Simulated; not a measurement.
System: GaN, charge 0, triplet. GaN (SMILES [N]=[Ga], triplet).
B3LYP-D3(BJ)/def2-TZVP minimum from the program:
```
Ga
N 1 1.8643
```
Charge 0, spin multiplicity 3.

Total energies in cc-pVTZ, 8 correlated electrons, 15 frozen orbitals. Open shells are spin-unrestricted; no spin-orbit coupling. Correlated methods leave the cores frozen (noble-gas shells, and filled d and f shells in the p block). No relativity. The UHF reference of GaN ([N]=[Ga], triplet) is spin-contaminated (<S^2> up to 0.11 over the pure value in the sets run). The determinant of GaN ([N]=[Ga], triplet) is a saddle point of the SCF energy; it has one unpaired σ and one unpaired π electron (a ³Π state). Another triplet determinant lies lower in HF (-1977.6803 Eh) and CCSD (-1977.8813 Eh) but higher in CCSD(T) (-1977.8878 Eh), so which of the two is lower depends on the method. All rows below are for the ³Π determinant.

```csv
method,program,energy (Eh),minus CCSDT(Q) (mEh)
HF,unnamed code,-1977.66435,227.62
MP2,unnamed code,-1977.84946,42.51
CCSD,unnamed code,-1977.87886,13.11
CCSD(T),unnamed code,-1977.88890,3.07
CCSDT(Q),unnamed code,-1977.89197,0.00
```

Rough core times of the program's runs on a shared machine: CCSD(T) 30 s, CCSDT(Q) 70 s.
